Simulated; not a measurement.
Isoelectronic series with 15 electrons, each ion in its NIST ground configuration. Calculated with a radial shooting solver on a logarithmic mesh with Libxc functionals: Dirac Kohn-Sham, LDA (Slater exchange, Perdew-Wang correlation), spin-unpolarised, spherical densities, finite nucleus; open shells are shared between the two j in proportion to 2j + 1; Fermi nuclear charge, rms radius of each element as measured or else 0.836 A^(1/3) + 0.57 fm. Total energies (hartree) and mean radii <r> (bohr):

ion,configuration,E (hartree),3p3/2,3p1/2,3s1/2
P,[Ne] 3s2 3p3,-340.78888,2.376,2.366,1.893
Ga16+,[Ne] 3s2 3p3,-1809.24639,0.5522,0.5466,0.5588
Ag32+,[Ne] 3s2 3p3,-4521.24408,0.3199,0.3124,0.3273
Cs40+,[Ne] 3s2 3p3,-6377.2093,0.2639,0.2553,0.2692
Eu48+,[Ne] 3s2 3p3,-8594.1826,0.2242,0.2144,0.2272
Lu56+,[Ne] 3s2 3p3,-11201.4887,0.1945,0.1835,0.1952
Au64+,[Ne] 3s2 3p3,-14238.4069,0.1714,0.1590,0.1698
Fr72+,[Ne] 3s2 3p3,-17757.4894,0.1529,0.1390,0.1490

Estimate the row of V8+ ([Ne] 3s2 3p3).

Answer. E (hartree) -924.25107; 3p3/2 0.8712; 3p1/2 0.8660; 3s1/2 0.8555.

Timing: 9 timed runs behind this took 0.06 to 3.7 s of wall time each (median 0.06 s), on one thread of Intel Xeon Platinum 8375C. The hosts were shared with other jobs, which can slow a run.
